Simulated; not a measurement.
Compare A (`C=C1B(Cl)C1C`) with its isomer B (`C=C=C(C)BCl`).

Program: an electronic-structure code. Geometries: PBE0-D4/def2-TZVP. ΔE: electronic, gas phase. CCSD(T)/CBS adds triple-zeta CCSD(T) − MP2 to the extrapolated MP2 energy (def2 sets, frozen cores). DFT in def2-TZVPP. B3LYP here is the variant with VWN-RPA as its local correlation; programs differ in this. One conformer a species, not always the lowest.

A:

```xyz
12

C    -0.5960   -0.8397    1.7741
C     0.1909   -0.6733    0.7225
B     1.4610   -0.4647   -0.0172
Cl    3.1780   -0.4071   -0.0679
C     0.1185   -0.2338   -0.7314
C    -0.4673    1.1097   -1.1103
H    -1.6748   -0.7130    1.7161
H    -0.1872   -1.1109    2.7430
H    -0.1722   -1.0446   -1.4080
H    -1.5605    1.0845   -1.1029
H    -0.1420    1.4091   -2.1094
H    -0.1484    1.8839   -0.4086
```

B:

```xyz
12

C    -2.1958    0.5459    0.5427
C    -0.9705    0.2544    0.2348
C     0.2754   -0.0143   -0.0888
C     0.9076   -1.3512    0.1964
B     1.0105    1.1445   -0.7717
Cl    2.6824    0.9538   -1.2678
H    -2.4427    0.9823    1.5051
H    -3.0072    0.3619   -0.1538
H     1.2572   -1.8120   -0.7305
H     0.2081   -2.0303    0.6836
H     1.7832   -1.2287    0.8383
H     0.4917    2.1937   -0.9883
```

Problem. Which isomer does CCSD(T)/CBS put lower? Give the gap. (Best estimate.)

Solution. Computed: B, by 17.6 kcal/mol.

Problem. Give E(B) − E(A) in kcal/mol with BLYP-D4, B3LYP-D4, PBE0-D4, B3LYP, ωB97M-V, B2PLYP, LDA (SPW92). (An estimate is asked.)

Solution. Computed: BLYP-D4 -20.1, B3LYP-D4 -19.1, PBE0-D4 -14.7, B3LYP -19.0, ωB97M-V -17.4, B2PLYP -18.6, LDA (SPW92) -13.2. None reverses the order clearly.

Problem. Does the order hold for the free energy at 298.15 K (harmonic terms from PBE0-D4)? (Estimate.)

Solution. The program gave: Yes: G(B) − G(A) = -18.8 kcal/mol, for one conformer each.

Largest T1 diagnostic: 0.012.

From BLYP to BHLYP (50 % exact exchange), in def2-TZVPP and without D4, E(B) − E(A) moves by +0.9 kcal/mol. At CCSD(T), def2-SVP lies +1.6 kcal/mol from the extrapolated value and def2-TZVPP −0.3 kcal/mol.

Wall-clock times of runs on species here (12 atoms): BLYP-D4/def2-TZVPP single point (2 runs), 1.4 to 2.8 s each; CCSD(T)/def2-SVP single point (2 runs), 2.9 to 9.5 s each; B3LYP-D4/def2-TZVPP single point (2 runs), 7 s each; wB97M-V/def2-TZVPP single point (2 runs), 15 to 17 s each; PBE0-D4/def2-TZVP relaxation (2 runs), 40 to 67 s each; CCSD(T)/def2-TZVPP single point (2 runs), 4.8 to 4.9 min each. They ran on 4 threads of Arm Neoverse V1 or Arm Neoverse V2 (where recorded). Some hosts were shared, and the program was a development build.
